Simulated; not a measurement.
The numbers below are computed, except where a source is named.
Exchange energies: the exact (Fock) value of the Kohn-Sham orbitals and density-functional approximations, as 100 (|E| - |E exact|)/|E exact|, negative where the magnitude is too small. Species: Cs [Xe] 6s1; Mt4+ [Rn] 5f14 6d5. Code: a radial shooting solver on a logarithmic mesh with Libxc functionals. Model: non-relativistic Kohn-Sham, PBE, spin-polarised, spherical densities, point nucleus. Every spin shell is full or empty, so the densities are truly spherical. Functionals are evaluated on that one density, not self-consistently.

| functional | Cs | Mt4+ |
|---|---|---|
| exact (hartree) | -184.037 | -568.731 |
| LDA | -4.69 | -3.33 |
| B88 | +0.01 | +0.02 |
| PBEsol | -2.21 | -1.61 |
| revPBE | -0.31 | -0.29 |
| RPBE | -0.26 | -0.26 |
| PW86 | -0.24 | -0.51 |
| OPTX | +1.30 | +2.23 |
| WC | -0.84 | -0.57 |
| SOGGA | -2.22 | -1.62 |
| EV93 | -0.38 | -0.60 |
| APBE | +0.28 | +0.15 |
| TPSS | -0.33 | -0.52 |
| r2SCAN | -0.14 | -0.27 |
| TASK | -2.21 | -1.61 |
| MVS | +0.05 | +0.02 |

Timing: of two timed runs behind this, the shorter needed 0.36 s of wall time and the longer 0.51 s, on one thread (processor not recorded).
